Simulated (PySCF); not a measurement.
Record of a relaxation.

Species: cis-RuMe2(CO)4, C6H6O4Ru (singlet state).
Bonds: Ru1–C2, Ru1–C6, Ru1–C8, Ru1–C12, Ru1–C14, Ru1–C16, C6–O7, C12–O13, C14–O15, C16–O17. Hydrogens: H3, H4, H5 on C2; H9, H10, H11 on C8.

Method: PySCF, PBE0-D3(BJ)/def2-SVP geometry optimisation, gas phase, def2 core potentials past Kr; density fitting, grid level 1; the optimiser is geomeTRIC in internal coordinates, started from a GFN2-xTB structure with every atom displaced at random (about 0.03 Å). The frame can shift and turn from step to step; on so coarse a grid that alone can change the energy by a few meV, and forces under 0.02 eV/Å are noise.

Step 0: E = -17063.7975 eV, largest atomic force 8.364 eV/Å
```
atom  x, y, z in Å  |  force x, y, z in eV/Å
Ru1    -0.376   -0.072   -0.427   -3.230   5.183  -0.291
C2     -0.430   -0.042    1.756    0.422   0.025   0.699
H3     -1.321   -0.574    2.172    0.520   0.439  -0.153
H4     -0.335    0.978    2.195   -0.470  -0.328  -0.334
H5      0.480   -0.532    2.115    0.071  -0.370   0.082
C6     -0.234   -0.004   -2.335    0.945  -0.768  -0.673
O7      0.037   -0.043   -3.442   -0.408   0.256   0.011
C8      1.811    0.031   -0.410   -1.606  -2.133   2.974
H9      2.208    0.596   -1.160    1.274   1.706  -2.618
H10     2.191   -0.995   -0.419    0.254  -0.033  -0.266
H11     2.118    0.453    0.553   -0.002   0.125   0.134
C12    -2.311    0.046   -0.234   -8.004  -0.170   0.689
O13    -3.533    0.102   -0.077    8.303  -0.240  -0.979
C14    -0.202    1.860   -0.210    0.201  -2.710  -0.570
O15     0.136    2.891    0.010    0.647   3.626   0.735
C16    -0.252   -1.805   -0.147    1.401  -4.060   0.437
O17    -0.017   -2.891    0.120   -0.317  -0.549   0.121
```

Step 1: E = -17064.7728 eV, largest atomic force 3.336 eV/Å
```
atom  x, y, z in Å  |  force x, y, z in eV/Å
Ru1    -0.415   -0.060   -0.445   -1.514   2.962   0.262
C2     -0.336   -0.031    1.745    0.367  -0.100   0.286
H3     -1.192   -0.552    2.214    0.171   0.273  -0.065
H4     -0.220    0.987    2.164   -0.406  -0.126  -0.181
H5      0.593   -0.528    2.053   -0.053  -0.268   0.002
C6     -0.297   -0.012   -2.370    0.768  -0.564  -0.163
O7     -0.073   -0.042   -3.487   -0.302   0.183  -0.087
C8      1.766    0.032   -0.314   -0.732  -0.869   1.134
H9      2.218    0.622   -1.077    0.536   0.504  -0.962
H10     2.156   -0.993   -0.309    0.225   0.010  -0.254
H11     2.024    0.454    0.667    0.007   0.118  -0.019
C12    -2.349    0.038   -0.324   -2.457  -0.315   0.244
O13    -3.504    0.092   -0.211    2.459  -0.002  -0.237
C14    -0.200    1.889   -0.210    0.460  -1.233  -0.253
O15     0.125    2.942    0.022   -0.036   1.080   0.211
C16    -0.267   -1.873   -0.161    0.790  -1.927   0.150
O17    -0.057   -2.968    0.101   -0.283   0.271  -0.068
```

Step 2: E = -17064.9073 eV, largest atomic force 2.536 eV/Å
```
atom  x, y, z in Å  |  force x, y, z in eV/Å
Ru1    -0.395   -0.030   -0.393   -0.624   1.210  -0.429
C2     -0.471   -0.041    1.796    0.761  -0.021   0.091
H3     -1.359   -0.549    2.191   -0.062   0.034   0.049
H4     -0.411    0.973    2.214   -0.213   0.033  -0.033
H5      0.425   -0.559    2.170   -0.049  -0.087   0.018
C6     -0.163   -0.005   -2.320   -0.116  -0.292   0.014
O7      0.062   -0.012   -3.438   -0.042   0.082   0.032
C8      1.794    0.027   -0.446   -0.037  -0.198   0.637
H9      2.189    0.621   -1.282    0.037  -0.048  -0.011
H10     2.200   -0.993   -0.492    0.076   0.036  -0.178
H11     2.147    0.458    0.501    0.047   0.077  -0.009
C12    -2.330    0.035   -0.227    2.462  -0.276  -0.543
O13    -3.441    0.091   -0.093   -2.497   0.152   0.344
C14    -0.149    1.900   -0.183    0.312  -0.245   0.114
O15     0.130    2.981    0.036   -0.190  -0.081  -0.074
C16    -0.219   -1.899   -0.115    0.234  -0.641   0.066
O17    -0.039   -2.998    0.140   -0.098   0.264  -0.088
```

Step 3: E = -17065.0208 eV, largest atomic force 0.962 eV/Å
```
atom  x, y, z in Å  |  force x, y, z in eV/Å
Ru1    -0.440   -0.004   -0.427    0.370  -0.002   0.077
C2     -0.315   -0.020    1.766    0.066  -0.062  -0.079
H3     -1.174   -0.515    2.232   -0.158  -0.035   0.041
H4     -0.255    1.001    2.163   -0.027   0.058   0.060
H5      0.600   -0.548    2.074   -0.076   0.030  -0.052
C6     -0.265   -0.019   -2.361   -0.004   0.062   0.066
O7     -0.105   -0.023   -3.490   -0.011  -0.024   0.022
C8      1.758    0.016   -0.292    0.050   0.112  -0.139
H9      2.226    0.606   -1.102   -0.103  -0.122   0.137
H10     2.176   -1.001   -0.335   -0.032  -0.002  -0.053
H11     2.050    0.447    0.676   -0.012   0.024  -0.068
C12    -2.384    0.019   -0.345    0.956   0.085   0.066
O13    -3.513    0.066   -0.255   -0.815  -0.023   0.022
C14    -0.163    1.892   -0.186   -0.091   0.096  -0.041
O15     0.086    2.979    0.044   -0.022  -0.113  -0.036
C16    -0.240   -1.898   -0.169   -0.143  -0.138   0.006
O17    -0.072   -2.998    0.068    0.053   0.053  -0.028
```

Step 4: E = -17065.0388 eV, largest atomic force 0.573 eV/Å
```
atom  x, y, z in Å  |  force x, y, z in eV/Å
Ru1    -0.418    0.001   -0.415    0.014   0.076   0.016
C2     -0.357   -0.031    1.781    0.043   0.009  -0.029
H3     -1.237   -0.530    2.213   -0.006   0.008  -0.011
H4     -0.312    0.987    2.193   -0.017   0.002   0.001
H5      0.546   -0.563    2.111   -0.003   0.003  -0.007
C6     -0.237   -0.006   -2.345   -0.001  -0.007   0.018
O7     -0.070   -0.011   -3.472   -0.021  -0.005  -0.003
C8      1.774    0.007   -0.330    0.008   0.017   0.034
H9      2.221    0.591   -1.149   -0.028  -0.034   0.043
H10     2.178   -1.013   -0.387    0.017   0.013  -0.028
H11     2.093    0.439    0.629    0.000   0.012  -0.007
C12    -2.353    0.037   -0.306   -0.533   0.041   0.060
O13    -3.492    0.081   -0.204    0.569  -0.046  -0.059
C14    -0.171    1.906   -0.198    0.063  -0.077   0.041
O15     0.062    2.998    0.016   -0.047   0.009  -0.034
C16    -0.217   -1.897   -0.156   -0.066  -0.125   0.004
O17    -0.039   -2.997    0.078    0.007   0.105  -0.038
```

Step 5: E = -17065.0425 eV, largest atomic force 0.046 eV/Å
```
atom  x, y, z in Å  |  force x, y, z in eV/Å
Ru1    -0.414   -0.001   -0.413    0.024   0.030   0.007
C2     -0.354   -0.025    1.778   -0.003   0.004   0.010
H3     -1.236   -0.521    2.209    0.014   0.009  -0.003
H4     -0.310    0.994    2.187   -0.007  -0.012   0.011
H5      0.548   -0.557    2.110    0.004  -0.003   0.002
C6     -0.243   -0.010   -2.342    0.019   0.002  -0.002
O7     -0.086   -0.016   -3.471   -0.020  -0.003  -0.017
C8      1.776    0.012   -0.322    0.004  -0.010   0.021
H9      2.219    0.600   -1.139   -0.005  -0.004   0.010
H10     2.187   -1.005   -0.384    0.002   0.000  -0.010
H11     2.092    0.446    0.637    0.006   0.002   0.001
C12    -2.347    0.033   -0.303   -0.042   0.020  -0.001
O13    -3.482    0.072   -0.202    0.007  -0.017  -0.001
C14    -0.163    1.897   -0.190    0.031   0.010   0.002
O15     0.066    2.991    0.021   -0.028   0.002  -0.018
C16    -0.228   -1.904   -0.169   -0.008  -0.043   0.009
O17    -0.053   -3.006    0.054    0.001   0.013  -0.020
```

Step 6: E = -17065.0435 eV, largest atomic force 0.139 eV/Å
```
atom  x, y, z in Å  |  force x, y, z in eV/Å
Ru1    -0.412    0.002   -0.412    0.028  -0.015   0.011
C2     -0.347   -0.028    1.779   -0.024   0.006  -0.007
H3     -1.228   -0.525    2.210    0.003  -0.006   0.003
H4     -0.305    0.988    2.195    0.005   0.004  -0.003
H5      0.555   -0.562    2.108    0.003   0.000   0.002
C6     -0.248   -0.004   -2.343    0.021  -0.006   0.004
O7     -0.102   -0.010   -3.473   -0.015  -0.002  -0.004
C8      1.778    0.009   -0.311   -0.006  -0.004  -0.007
H9      2.225    0.596   -1.126    0.001   0.008  -0.004
H10     2.188   -1.009   -0.376   -0.001  -0.002   0.001
H11     2.094    0.441    0.648   -0.003  -0.003   0.002
C12    -2.346    0.037   -0.303    0.124   0.002  -0.009
O13    -3.480    0.072   -0.204   -0.138  -0.005   0.013
C14    -0.168    1.902   -0.200    0.028   0.029   0.030
O15     0.048    3.001    0.000   -0.017  -0.006  -0.019
C16    -0.227   -1.903   -0.173   -0.009   0.022  -0.006
O17    -0.052   -3.006    0.042    0.002  -0.022  -0.007
```

Step 7: E = -17065.0441 eV, largest atomic force 0.056 eV/Å
```
atom  x, y, z in Å  |  force x, y, z in eV/Å
Ru1    -0.408    0.003   -0.410    0.003  -0.025   0.014
C2     -0.347   -0.026    1.781   -0.020   0.000  -0.006
H3     -1.228   -0.523    2.211   -0.001  -0.011   0.004
H4     -0.307    0.991    2.197    0.008   0.003  -0.001
H5      0.555   -0.559    2.112    0.003   0.001  -0.001
C6     -0.248   -0.004   -2.341    0.008   0.004   0.004
O7     -0.112   -0.010   -3.473   -0.007  -0.002   0.004
C8      1.780    0.009   -0.308   -0.002  -0.006  -0.012
H9      2.227    0.599   -1.121    0.005   0.012  -0.007
H10     2.191   -1.008   -0.377   -0.004  -0.001   0.007
H11     2.096    0.438    0.653   -0.001  -0.008   0.003
C12    -2.344    0.035   -0.299    0.038   0.004  -0.008
O13    -3.479    0.063   -0.201   -0.026  -0.004   0.006
C14    -0.164    1.904   -0.196   -0.009   0.014  -0.003
O15     0.042    3.005   -0.002    0.002  -0.012  -0.004
C16    -0.229   -1.906   -0.183    0.005   0.056   0.004
O17    -0.055   -3.012    0.019   -0.003  -0.028  -0.004
```

Step 8: E = -17065.0443 eV, largest atomic force 0.023 eV/Å
```
atom  x, y, z in Å  |  force x, y, z in eV/Å
Ru1    -0.407    0.004   -0.408   -0.007  -0.014   0.003
C2     -0.348   -0.027    1.782   -0.009  -0.001   0.005
H3     -1.228   -0.527    2.210    0.003  -0.004   0.002
H4     -0.308    0.989    2.198    0.003  -0.001  -0.002
H5      0.555   -0.560    2.112    0.001   0.002   0.001
C6     -0.248   -0.001   -2.340    0.003   0.000  -0.002
O7     -0.116   -0.007   -3.472   -0.003  -0.001   0.001
C8      1.782    0.008   -0.307    0.003  -0.001  -0.007
H9      2.228    0.600   -1.119    0.002   0.005  -0.001
H10     2.191   -1.009   -0.379    0.001   0.001   0.002
H11     2.098    0.434    0.654   -0.001  -0.005   0.003
C12    -2.342    0.035   -0.297   -0.002  -0.001  -0.004
O13    -3.477    0.060   -0.197    0.004  -0.002   0.003
C14    -0.167    1.906   -0.198   -0.004   0.005  -0.001
O15     0.037    3.009   -0.008    0.003  -0.003   0.000
C16    -0.226   -1.904   -0.184    0.005   0.022   0.002
O17    -0.053   -3.011    0.014   -0.004  -0.006  -0.002
```

**Question.** Summarise the path.

**Answer.** The energy falls by 28.75 kcal/mol from step 0 to step 8; nine tenths of that is first reached at step 3. It falls at every step. The largest force goes from 8.364 to 0.023 eV/Å. Among the bonds Ru1–C16 changes most, from 1.760 to 1.930 Å; the atoms move by 0.101 Å rms after alignment.

**Question.** Follow the three bonds and two angles with the largest change from start to end.

**Answer.** 
```tsv
step	E above end (kcal/mol)	largest force (eV/Å)	Ru1–C16 (Å)	C12–O13 (Å)	C8–H9 (Å)	Ru1–C14–O15 (°)	Ru1–C6–O7 (°)
0	28.75	8.364	1.760	1.233	1.019	166.1	169.6
1	6.26	3.336	1.841	1.161	1.066	168.2	171.7
2	3.16	2.536	1.898	1.120	1.098	171.4	175.3
3	0.54	0.962	1.922	1.133	1.106	173.6	177.1
4	0.13	0.573	1.926	1.145	1.101	173.6	176.9
5	0.04	0.046	1.927	1.140	1.100	174.1	177.1
6	0.02	0.139	1.929	1.139	1.099	174.7	177.5
7	0.00	0.056	1.931	1.140	1.099	175.2	177.9
8	0.00	0.023	1.930	1.140	1.099	175.4	178.0
```

What follows is the cost of the whole optimisation. The run took 4.7 min on an Arm Neoverse V1 with one thread, shared host, and the process peaked at 0.95 GiB of memory.
